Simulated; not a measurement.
trans-Ru(SiMe3)2(CO)4 (C10H18O4RuSi2). Total charge 0; singlet. Geometry PBE-D4/def2-SVP.

| atom | x (Å) | y (Å) | z (Å) |
| --- | --- | --- | --- |
| C1 | 2.861 | 1.605 | 1.676 |
| C2 | 3.179 | 1.287 | -1.368 |
| C3 | 1.297 | 3.433 | -0.224 |
| C4 | -1.314 | -3.425 | 0.312 |
| C5 | -3.226 | -1.232 | 1.309 |
| C6 | -2.802 | -1.664 | -1.708 |
| C7 | 0.922 | -1.102 | 1.295 |
| C8 | -0.919 | 1.097 | -1.292 |
| C9 | 0.792 | -1.028 | -1.432 |
| C10 | -0.787 | 1.023 | 1.436 |
| O11 | 1.473 | -1.764 | 2.070 |
| O12 | -1.471 | 1.758 | -2.069 |
| O13 | 1.257 | -1.651 | -2.291 |
| O14 | -1.250 | 1.645 | 2.297 |
| Ru15 | 0.002 | -0.002 | 0.001 |
| Si16 | 1.928 | 1.653 | 0.018 |
| Si17 | -1.927 | -1.653 | -0.017 |
| H18 | 3.678 | 2.358 | 1.672 |
| H19 | 3.315 | 0.611 | 1.865 |
| H20 | 2.188 | 1.840 | 2.527 |
| H21 | 3.627 | 0.278 | -1.257 |
| H22 | 2.705 | 1.343 | -2.369 |
| H23 | 4.004 | 2.032 | -1.339 |
| H24 | 0.786 | 3.560 | -1.200 |
| H25 | 0.584 | 3.724 | 0.575 |
| H26 | 2.151 | 4.144 | -0.192 |
| H27 | -2.168 | -4.134 | 0.272 |
| H28 | -0.841 | -3.518 | 1.311 |
| H29 | -0.571 | -3.745 | -0.448 |
| H30 | -2.788 | -1.255 | 2.328 |
| H31 | -3.662 | -0.225 | 1.147 |
| H32 | -4.054 | -1.972 | 1.276 |
| H33 | -3.243 | -0.675 | -1.950 |
| H34 | -2.102 | -1.934 | -2.525 |
| H35 | -3.624 | -2.412 | -1.703 |

In the def2 sets Ru takes a core potential; there is no spin–orbit coupling. Single mean-field runs in def2-TZVP are fitted with def2-universal-jkfit. Another isomer (singlet) lies 0.09 eV lower at PBE0-D4/def2-TZVP; other spin states weren't run for this one.

Task: Estimate the orbital energies around the gap (eV) with PBE-D4/def2-SVP, PBE-D4/def2-TZVP, r2SCANh-D4/def2-TZVP, PBE0-D4/def2-SVP, PBE0-D4/def2-TZVP.

Result: 
| orbital | PBE-D4/def2-SVP | PBE-D4/def2-TZVP | r2SCANh-D4/def2-TZVP | PBE0-D4/def2-SVP | PBE0-D4/def2-TZVP |
| --- | --- | --- | --- | --- | --- |
| HOMO−5 | -7.28 | -7.41 | -8.14 | -8.51 | -8.58 |
| HOMO−4 | -7.11 | -7.20 | -7.97 | -8.45 | -8.49 |
| HOMO−3 | -7.09 | -7.19 | -7.96 | -8.44 | -8.48 |
| HOMO−2 | -6.66 | -6.78 | -7.51 | -7.97 | -8.02 |
| HOMO−1 | -6.65 | -6.76 | -7.50 | -7.96 | -8.01 |
| HOMO | -5.20 | -5.32 | -5.81 | -6.10 | -6.17 |
| LUMO | -2.46 | -2.62 | -2.11 | -1.52 | -1.63 |
| LUMO+1 | -2.46 | -2.62 | -2.11 | -1.52 | -1.63 |
| LUMO+2 | -2.11 | -2.26 | -1.77 | -1.22 | -1.32 |
| LUMO+3 | -1.61 | -1.76 | -1.23 | -0.72 | -0.82 |
| LUMO+4 | -1.34 | -1.44 | -0.87 | -0.35 | -0.38 |
| LUMO+5 | -0.98 | -1.09 | -0.52 | -0.02 | -0.07 |

Wall time of the runs with 35 atoms in the input: PBE0-D4/def2-TZVP single point, 3.6 s; PBE-D4/def2-SVP single point, 3.6 s; PBE0-D4/def2-SVP single point, 4.6 s; PBE-D4/def2-TZVP single point, 5.5 s; r2SCANh-D4/def2-TZVP single point, 6 s. They ran on one NVIDIA H100 GPU, with 2 threads of AMD EPYC 7R13. Launch command: `dft run in.yaml --threads 2 --pin off --events-out ev --progress --plain --max-ram 22528MiB --backend cuda --devices 0, --max-vram 18GiB`. Each time covers all that its run computed. The hosts and some GPUs were shared, and the program was a development build.
